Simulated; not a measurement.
Isolated molecules relaxed with PBE0-D4/def2-TZVP; ΔE leaves out vibrations. CBS: MP2 limit from def2 TZ/QZ plus the TZ coupled-cluster correction, frozen cores. Functionals use def2-TZVPP. Each species was taken in one conformer, which may not be the lowest.

Consider the ligand exchange at the Si–O bond: `OC(F)O[SiH2]F` + `O[SiH2]F` → `F[SiH2]O[SiH2]F` + `OC(O)F`.

```json
{"level": "PBE-D4", "ΔE (kcal/mol)": "-3.2"}
{"level": "r2SCAN-D4", "ΔE (kcal/mol)": "-3.7"}
{"level": "MP2/def2-TZVPP", "ΔE (kcal/mol)": "-4.1"}
{"level": "SCS-MP2/def2-QZVPP", "ΔE (kcal/mol)": "-4.6"}
```

**Question.** What does CCSD(T)/CBS give? (Best estimate.)

**Answer.** Computed: -4.3 kcal/mol. The listed levels differ from it by 1.1, 0.6, 0.2, -0.3 kcal/mol.

Largest T1 diagnostic among the species: 0.012.

In def2-TZVPP, CCSD(T) changes the Hartree–Fock value by +1.9 kcal/mol (the triples alone add +0.4 kcal/mol) and MP2 changes it by +2.0 kcal/mol. From PBE to PBE0 (25 % exact exchange), in def2-TZVPP and without D4, ΔE moves by −0.8 kcal/mol.

CCSD(T)/CBS has its own doubt, a few kJ/mol and more with outer-core shells, so smaller differences from it don't rank the levels.

Wall-clock times of runs on species here (6 to 10 atoms): PBE-D4/def2-TZVPP single point (4 runs), 1.5 to 3.2 s each; CCSD(T)/def2-TZVPP single point (4 runs), 16 s to 3 min each. They ran on 2 to 4 threads of Arm Neoverse V1 or Intel Xeon Platinum 8488C (where recorded). Some hosts were shared, so the times are rough. The program was a development build.
